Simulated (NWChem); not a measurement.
System meant: AlH₂SCl₂F; SMILES of its parts S.[Al]([Cl])([F])[Cl]

The following NWChem deck was run.

```
start job
memory heap 200 mb stack 900 mb global 1100 mb
geometry units angstroms noautoz
  Al     0.194433    -0.254824     0.394159
  F     -0.001698     0.024670     2.023793
  Cl     1.991032     0.437179    -0.465253
  Cl    -0.721591    -1.947296    -0.449290
  S     -1.383878     1.507971    -0.391644
  H     -0.620042     2.563653    -0.025510
  H     -0.947211     1.543270    -1.671596
end
basis spherical
  * library def2-svp
end
dft
  odft
  mult 2
  xc xpbe96 cpbe96
  iterations 150
  mulliken
end
task dft energy
```

End of the output:

```
                                 NWChem DFT Module
                                 -----------------

 Summary of "ao basis" -> "ao basis" (spherical)
 ------------------------------------------------------------------------------
       Tag                 Description            Shells   Functions and Types
 ---------------- ------------------------------  ------  ---------------------
 Al                         def2-svp                 8       18   4s3p1d
 F                          def2-svp                 6       14   3s2p1d
 Cl                         def2-svp                 8       18   4s3p1d
 S                          def2-svp                 8       18   4s3p1d
 H                          def2-svp                 3        5   2s1p

 Summary of "ao basis" -> "ao basis" (spherical)
 ------------------------------------------------------------------------------
       Tag                 Description            Shells   Functions and Types
 ---------------- ------------------------------  ------  ---------------------
 Al                         def2-svp                 8       18   4s3p1d
 F                          def2-svp                 6       14   3s2p1d
 Cl                         def2-svp                 8       18   4s3p1d
 S                          def2-svp                 8       18   4s3p1d
 H                          def2-svp                 3        5   2s1p

  number of electrons :                   74
  multiplicity        :                    2
 ------------------------------------------------------------------------
  no. of electrons and multiplicity not compatible                  74
 ------------------------------------------------------------------------
 ------------------------------------------------------------------------
  current input line :
    22: task dft energy
 ------------------------------------------------------------------------
 ------------------------------------------------------------------------
 There is an error in the input file
 ------------------------------------------------------------------------
 For more information see the NWChem manual at https://nwchemgit.github.io

0: no. of electrons and multiplicity not compatible:Received an Error in Communication
```

Problem. Can this run be used? If not, why, and what is the fix?

Solution. The program refused the input. Cause: the multiplicity doesn't fit the number of electrons (an even count wants an odd multiplicity, and the reverse). This input runs:
```
start job
memory heap 200 mb stack 900 mb global 1100 mb
geometry units angstroms noautoz
  Al     0.194433    -0.254824     0.394159
  F     -0.001698     0.024670     2.023793
  Cl     1.991032     0.437179    -0.465253
  Cl    -0.721591    -1.947296    -0.449290
  S     -1.383878     1.507971    -0.391644
  H     -0.620042     2.563653    -0.025510
  H     -0.947211     1.543270    -1.671596
end
basis spherical
  * library def2-svp
end
dft
  xc xpbe96 cpbe96
  iterations 150
  mulliken
end
task dft energy
```
It converges to -1660.94347 Ha (PBE/def2-SVP).
